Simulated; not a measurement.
Species: Fm. Configuration: [Rn] 5f12 7s1 6f1 (not the ground configuration). All-electron calculation, Dirac Kohn-Sham, LDA (Slater exchange, Perdew-Wang correlation), spin-unpolarised, spherical densities, point nucleus; open shells are shared between the two j in proportion to 2j + 1. Program: a radial shooting solver on a logarithmic mesh with Libxc functionals.

Normalised radial functions P(r) = r R(r) (large component), r in bohr:

```
   r/bohr * 6p3/2, o 5f5/2 (the largest magnitude, 1.03, reaches the edge; | marks zero, & curves that meet)
0.0007229                             &
 0.000869                             &
 0.001045                             &
 0.001256                             &
 0.001509                             &
 0.001814                             &
  0.00218                             &
 0.002621                             &
  0.00315                             &
 0.003757                             &
 0.004516                             o*
 0.005428                             o*
 0.006524                             o*
 0.007842                             o*
 0.009427                             o *
  0.01133                             o *
  0.01362                             o  *
  0.01637                             o  *
  0.01968                             o   *
  0.02365                             o   *
  0.02843                             o   *
  0.03418                             o   *
  0.04108                             |o *
  0.04938                             |o*
  0.05936                            *| o
  0.07135                          *  |  o
  0.08576                        *    |    o
   0.1031                       *     |      o
   0.1239                        *    |         o
   0.1489                            *|           o
   0.1776                             |  *          o
   0.2135                             |      *      o
   0.2566                             |       *   o
   0.3084                             |    * o
   0.3708                           * o
   0.4457                    &        |
   0.5357           o     *           |
   0.6439     o              *        |
    0.774  o                         *|
   0.9303   o                         |         *
    1.118      o                      |                  *
    1.344          o                  |                      *
    1.616               o             |                      *
    1.942                   o         |                  *
    2.334                      o      |             *
    2.806                         o   |        *
    3.373                           o |    *
    4.054                            o| *
    4.873                            o|*
    5.858                             &
    7.041                             &
    8.396                             &
    10.09                             &
    12.13                             &
    14.58                             &
    17.53                             &
    21.07                             &
    25.32                             &
    30.44                             &
    36.59                             &
    43.98                             &
    52.87                             &
```

6p3/2: eigenvalue -27.054 eV, 4 radial nodes at r = 0.0561, 0.157, 0.355, 0.789 bohr, <r> = 1.69 bohr, 90 % of the charge inside 2.47 bohr. 5f5/2: eigenvalue -11.220 eV, 1 radial node at r = 0.367 bohr, <r> = 1.10 bohr, 90 % of the charge inside 1.78 bohr.

The run behind this took 0.19 s (wall time) on one thread (processor not recorded).
